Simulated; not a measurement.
Task: Lr42+, configuration [Kr] 4d10 4f14 5s1. Calculated with a radial shooting solver on a logarithmic mesh with Libxc functionals: scalar-relativistic Kohn-Sham, r2SCAN, spin-polarised, spherical densities, finite nucleus; open shells are filled with parallel spins first (spin-orbit coupling, left out, can overturn this in heavy ions); meta-GGA in the generalised Kohn-Sham scheme; Fermi nuclear charge, rms radius 5.95 fm (estimated from 0.836 A^(1/3) + 0.57 fm). Some entries of the table are withheld. Estimate them.

| orbital | occ. | eigenvalue (hartree) | <r> (bohr) | <1/r> (bohr^-1) |
|---|---|---|---|---|
| 1s up | 1 | -5713.446 | 0.01142 | 153.0 |
| 1s down | 1 | -5713.420 | 0.01142 | 153.0 |
| 2s up | 1 | -1164.850 | 0.04787 | 36.19 |
| 2s down | 1 | -1164.836 | 0.04787 | 36.19 |
| 2p up | 3 | -934.2971 | 0.04631 | 28.01 |
| 2p down | 3 | -934.2835 | 0.04631 | 28.01 |
| 3s up | 1 | -345.3924 | 0.1238 | 13.18 |
| 3s down | 1 | -345.3765 | 0.1238 | 13.18 |
| 3p up | 3 | -282.6863 | 0.1307 | 10.94 |
| 3p down | 3 | -282.6705 | 0.1307 | 10.94 |
| 3d up | 5 | -237.7305 | 0.1197 | 9.983 |
| 3d down | 5 | -237.7133 | 0.1197 | 9.983 |
| 4s up | 1 | -131.9129 | 0.2629 | 5.836 |
| 4s down | 1 | -131.8755 | 0.2628 | 5.836 |
| 4p up | 3 | -111.1534 | 0.2864 | 4.987 |
| 4p down | 3 | -111.1131 | 0.2863 | 4.988 |
| 4d up | 5 | -93.71487 | 0.2931 | 4.519 |
| 4d down | 5 | -93.66624 | 0.2928 | 4.523 |
| 4f up | 7 | -76.76945 | (1) | 4.202 |
| 4f down | 7 | -76.72258 | (2) | 4.205 |
| 5s up | 1 | -66.40667 | 0.4893 | 3.004 |
| 5s down | 0 | -66.14085 | 0.4889 | 3.009 |
| 5p up | 0 | -58.36001 | 0.5330 | 2.653 |
| 5p down | 0 | -58.10119 | 0.5336 | 2.649 |
| 6s down | 0 | -40.31007 | (3) | 1.843 |
| 6s up | 0 | -40.27594 | (4) | 1.854 |

Result: 
(1) 4f up <r> (bohr): 0.2774
(2) 4f down <r> (bohr): 0.2770
(3) 6s down <r> (bohr): 0.7908
(4) 6s up <r> (bohr): 0.7884

Cost: the run behind this needed 0.22 s of wall time on one thread (processor not recorded).
